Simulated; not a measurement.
Someone proposes this structure and relaxes it. SiGeF6, start arrangement: direct bond, ends staggered.

```xyz
8

Si     0.0000     0.0000    -1.1665
Ge     0.0000     0.0000     1.1435
F      1.5787     0.0000    -1.7411
F     -0.7893     1.3672    -1.7411
F     -0.7893    -1.3672    -1.7411
F      0.8316     1.4404     1.7488
F     -1.6633     0.0000     1.7488
F      0.8316    -1.4404     1.7488
```
Charge 0, spin multiplicity 1.

**Question.** Where does a relaxation with PBE/def2-SVP, restricted as run take it?

**Answer.** After 6 energy evaluations the energy has fallen by 7.32 kcal/mol and the network of the start is kept, and the end is three-dimensional, 7 bonds (6 F with 1 neighbour, 1 Ge with 4 neighbours, 1 Si with 4 neighbours), SMILES F[Si](F)(F)[Ge]([F])([F])[F]. The end point (C3v): very flat minimum (lowest mode 16 cm⁻¹; its symmetry is not resolved).

Final geometry:
```xyz
8

Si    -0.0001     0.0000    -1.2366
Ge     0.0001     0.0000     1.1452
F      1.5190     0.0004    -1.7748
F     -0.7599     1.3154    -1.7751
F     -0.7592    -1.3157    -1.7751
F      0.8043     1.3923     1.8056
F     -1.6078     0.0004     1.8053
F      0.8036    -1.3927     1.8057
```

Another start of this set ends 9.82 kcal/mol lower at this level (F4Si + F2Ge, closest contact Ge···F 3.48 Å; C2v). Bonds are judged by distance (1.2 times the sum of covalent radii, 1.32 for bridging hydrogen, 1.5 where pieces are held stiffly; atoms across a flat four-ring of two O, N, S or halogen bridges, and doubly bridged s-block atoms, are not joined).

The first relaxation and Hessian took around 3 core-minutes (rough).
